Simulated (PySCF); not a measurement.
C2F3, doublet (typed; the unrestricted solution is spin-contaminated), geometry from GFN2-xTB.

Here is a job for PySCF.
```python
from pyscf import gto, scf, mp

mol = gto.Mole()
mol.atom = '''
    C    -0.02097005    0.18801536    0.95068298
    C     0.00630951    0.22182388   -0.35025560
    F    -0.03482227   -0.77428364    1.82927975
    F     0.01570563    1.33880864   -1.05329788
    F     0.02889033   -0.83775117   -1.17626680
'''
mol.basis = '6-31g'
mol.spin = 1
mol.verbose = 4
mol.cart = True
mol.build()

mf = scf.UHF(mol)
mf.kernel()

pt = mp.MP2(mf)
pt.kernel()
print('E(MP2) = %.10f' % pt.e_tot)
```

Question: Give the number of basis functions at the level MP2/6-31G (PySCF).

Answer: 45

Question: What SCF-reference <S^2> does MP2/6-31G give?

Answer: 1.003

Question: Estimate the nuclear repulsion energy that MP2/6-31G returns for this input.

Answer: 161.7741 Eh

Question: What is the computed MP2 correlation energy (MP2/6-31G)?

Answer: -0.5033 Eh

Question: What is the computed SCF-reference Mulliken (on the basis functions themselves) charges in atom order (MP2/6-31G)?

Answer: C1 0.42, C2 0.70, F3 -0.36, F4 -0.37, F5 -0.38

Question: What SCF-reference dipole moment does MP2/6-31G give?

Answer: 1.02 D

These values belong to the state on which the SCF converged, which isn't shown to be the lowest.
